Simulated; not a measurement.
Species: No. Configuration: [Rn] 5f14 7s2 (the NIST ground configuration). Calculated with a radial shooting solver on a logarithmic mesh with Libxc functionals: Dirac Kohn-Sham, PBE, spin-unpolarised, spherical densities, finite nucleus; Fermi nuclear charge, rms radius 5.9 fm (estimated from 0.836 A^(1/3) + 0.57 fm).

Spin-orbit splittings of the eigenvalues, e(l+1/2) - e(l-1/2), with zeta = 2 splitting/(2l+1) and mean radii in bohr:

| shell | occ. | splitting (eV) | zeta (eV) | <r> j=l-1/2 | <r> j=l+1/2 |
|---|---|---|---|---|---|
| 2p | 6 | 6486 | 4324 | 0.03804 | 0.04974 |
| 3p | 6 | 1534 | 1023 | 0.1169 | 0.1377 |
| 3d | 10 | 290.0 | 116.0 | 0.1180 | 0.1240 |
| 4p | 6 | 420.2 | 280.1 | 0.2666 | 0.3060 |
| 4d | 10 | 73.70 | 29.48 | 0.2991 | 0.3103 |
| 4f | 14 | 20.71 | 5.918 | 0.2921 | 0.2974 |
| 5p | 6 | 110.6 | 73.72 | 0.5612 | 0.6438 |
| 5d | 10 | 16.22 | 6.489 | 0.7007 | 0.7288 |
| 5f | 14 | 2.331 | 0.6659 | 1.039 | 1.088 |
| 6p | 6 | 16.46 | 10.97 | 1.349 | 1.655 |

The calculation behind this took 0.34 s on one thread (processor not recorded).
